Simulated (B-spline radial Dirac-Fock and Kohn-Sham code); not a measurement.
Pu¹⁷⁺: scattering cross sections and density moments

System: plutonium as Pu¹⁷⁺, [Xe] 4f14 5d9.

The computed values come from a B-spline atomic structure program: relativistic Hartree-Fock (Dirac-Fock) wave functions, averaged over the configuration.

* Sum of ⟨r⟩: 26.27 bohr
* Sum of ⟨r²⟩: 15.07 bohr²
* Sum of ⟨1/r⟩: 805.78 per bohr
* Langevin diamagnetic susceptibility: -11.9 × 10⁻⁶ cm³/mol
* Lamb shielding (α²/3)Σ⟨1/r⟩: 14300 ppm

Coherent scattering is the Thomson cross section weighted by f₀², without anomalous dispersion; incoherent scattering is Klein-Nishina weighted by S. The Lamb formula is the non-relativistic shielding expression. Electron correlation is left out. A dash stands where the photon energy is too low for the approximation behind that column; near and below the binding energies the other columns are rough too.

```tsv
hν (keV)	coherent (b)	incoherent (b)	incoherent per electron (b)
1	3908	–	–
5	3209	3.661	0.0475
10	2149	9.006	0.117
30	645.2	21.77	0.283
100	104.0	30.04	0.390
200	31.33	28.09	0.365
500	5.852	21.47	0.279
1000	1.552	16.02	0.208
```

Incoherent scattering overtakes coherent scattering between 200 and 500 keV.
